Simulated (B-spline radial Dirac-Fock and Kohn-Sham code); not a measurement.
Am⁴⁺: L2-M45M45 lines in intermediate coupling

System: the Am⁴⁺ ion in the configuration [Rn] 5f5.

Input file task.json (cfg lists n, l and occupation; rrms is the nuclear radius in fm):

```json
{"items": [{
  "Z": 95,
  "q": 4,
  "cfg": [[1, 0, 2], [2, 0, 2], [2, 1, 6], [3, 0, 2], [3, 1, 6], [3, 2, 10], [4, 0, 2], [4, 1, 6], [4, 2, 10], [4, 3, 14], [5, 0, 2], [5, 1, 6], [5, 2, 10], [5, 3, 5], [6, 0, 2], [6, 1, 6]],
  "A": 243,
  "rrms": 5.9048,
  "do": ["binding", "quiet", "double"]
}]}
```

Command: `python xray_run.py task.json out`

Model: Dirac-Fock energy differences between relaxed states, corrected for Breit and QED terms. Program: a radial atomic solver. The two-hole levels come from diagonalising the Coulomb interaction among the jj configurations; intensities are independent-particle Coulomb rates. Kinetic energies are from the vacuum level. Electron correlation is not included. Open outer shells are spectators and are not coupled to the holes.

| kinetic energy (eV) | J | leading jj holes (weight) | leading LS term (weight) | intensity (%) |
| --- | --- | --- | --- | --- |
| 14562.0 | 0 | M4M4 (1.00) | ³P0 (0.55) | 1.8 |
| 14593.7 | 2 | M4M4 (1.00) | ³F2 (0.64) | 17.7 |
| 14786.9 | 4 | M4M5 (1.00) | ¹G4 (0.83) | 67.5 |
| 14788.1 | 1 | M4M5 (1.00) | ³P1 (1.00) | 1.0 |
| 14794.1 | 2 | M4M5 (1.00) | ³P2 (0.51) | 1.3 |
| 14807.0 | 3 | M4M5 (1.00) | ³F3 (1.00) | 8.3 |
| 14971.0 | 0 | M5M5 (1.00) | ¹S0 (0.55) | 0.2 |
| 14998.0 | 2 | M5M5 (1.00) | ¹D2 (0.49) | 1.6 |
| 15009.3 | 4 | M5M5 (1.00) | ³F4 (0.83) | 0.6 |

The strongest line, by its leading LS label ¹G4, lies at 14786.9 eV. The mean weight of the leading component is 1.00 in jj and 0.71 in LS coupling, so jj labels describe these levels better.

Values without a named source are computed, but for edge energies of neutral atoms, which are taken from tables.
